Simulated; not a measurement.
Strength of the C–C bond: C2H4BrF → CH3 + CHBrF

Species: C2H4BrF `CC(F)Br`, singlet; CH3 (methyl radical) `[CH3]`, doublet; CHBrF `F[CH]Br`, doublet. 

Shapes, held fixed at every level: PBE0-D4/def2-TZVP. Programs: an electronic-structure code. The zero-point and thermal change to 298 K, harmonic and unscaled (PBE0-D4/def2-TZVP), is -23.5 kJ/mol.

```csv
level,kind,ΔH(298 K) (kJ/mol),less CCSD(T)/def2-TZVPP
HF/def2-TZVPP,Hartree–Fock,+265.6,-119.0
SPW92/def2-TZVPP,LDA,+448.7,+64.1
wB97M-V/def2-TZVPP,range-separated hybrid,+393.5,+8.9
wB97X-V/def2-TZVPP,range-separated hybrid,+390.9,+6.3
MP2/def2-TZVPP,perturbation theory,+405.1,+20.5
CCSD/def2-TZVPP,coupled cluster or CI,+374.8,-9.8
CCSD(T)/def2-TZVPP,coupled cluster or CI,+384.6,0.0
```

The highest level, CCSD(T)/def2-TZVPP, gives ΔH(298 K) = +384.6 kJ/mol; the levels span +265.6 to +448.7. The column of differences is taken from that level and isn't an error. Hartree–Fock misses the correlation of the pair that is broken and comes out low. No measured value is set beside it here. Open shells run unrestricted unless RO is named. Relativity is left out for Br unless named. Correlated rows may include outer-core shells of Br, which these sets cover unevenly.

Cost: 15 timed runs behind this (inputs of 4 to 8 atoms) took 0.25 s to 2.4 min of wall time each (median 6 s), on 2 threads (processor not recorded). Among them: wB97X-V/def2-TZVPP single point (3 runs), 1.1 to 9.5 s each; PBE0-D4/def2-TZVP vibrational analysis (3 runs), 3.1 s to 2.1 min each. The times give a sense of scale, and aren't a controlled comparison. The program was a development build.
